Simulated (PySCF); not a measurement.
Precursor series MOX3, M = Nb. Gas-phase values, no solvent. One relaxed conformer stands for each flexible species; it need not be the lowest.

Calculation: TPSSh-D3(BJ)/def2-TZVP // TPSS-D3(BJ)/def2-SVP in PySCF. 

| species | HOMO (eV) | coordination number | HOMO–LUMO gap (eV) | mean distance from the central atom to its bonded neighbours (Å) |
|---|---|---|---|---|
| X = F ([Nb(=O)(F)3]) | -9.65 | 4 | 6.74 | (withheld) |
| X = OH ([Nb(=O)(OH)3]) | (withheld) | (withheld) | (withheld) | 1.867 |
| X = OCH3 | -7.27 | 4 | 6.37 | (withheld) |
| X = H | -8.56 | 4 | 5.31 | 1.758 |
| X = SH ([Nb(=O)(SH)3]) | -7.01 | 4 | 3.94 | 2.221 |

Task: Fill in the missing entries.

Result: 
- X = F ([Nb(=O)(F)3]), mean distance from the central atom to its bonded neighbours (Å): 1.829
- X = OH ([Nb(=O)(OH)3]), HOMO (eV): -8.35
- X = OH ([Nb(=O)(OH)3]), coordination number: 4
- X = OH ([Nb(=O)(OH)3]), HOMO–LUMO gap (eV): 7.00
- X = OCH3, mean distance from the central atom to its bonded neighbours (Å): 1.860
